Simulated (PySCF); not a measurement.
F₃GaH₃N, neutral, multiplicity 1. Atoms are numbered in the order given.

```xyz
8

Ga     0.0000     0.0000     0.1972
F      1.4974     0.8645     0.5004
F      0.0000    -1.7291     0.5004
F     -1.4974     0.8645     0.5004
N      0.0000     0.0000    -1.8557
H     -0.8302     0.4793    -2.2119
H      0.0000    -0.9586    -2.2119
H      0.8302     0.4793    -2.2119
```
Charge 0, spin multiplicity 1.

Coordinates come from a r2SCAN-D4/def2-SVP optimisation. The structure was generated by enumeration; whether it is a known compound was not checked.

Level of theory: PBE/def2-TZVP in PySCF.

ESP charges are fitted to the potential on shells at 1.4 to 2.0 van der Waals radii. Atomic charges (e):

```
atom    IAO  Mulliken  ESP fit  Löwdin  meta-Löwdin
----  -----  --------  -------  ------  -----------
Ga1    1.28      0.72     1.12   -0.18         1.15
F2    -0.53     -0.36    -0.45   -0.11        -0.50
F3    -0.53     -0.36    -0.45   -0.11        -0.50
F4    -0.53     -0.36    -0.45   -0.11        -0.50
N5    -0.61     -0.51    -0.93   -0.07        -0.47
H6     0.31      0.29     0.39    0.19         0.27
H7     0.31      0.29     0.39    0.19         0.27
H8     0.31      0.29     0.39    0.19         0.27
```
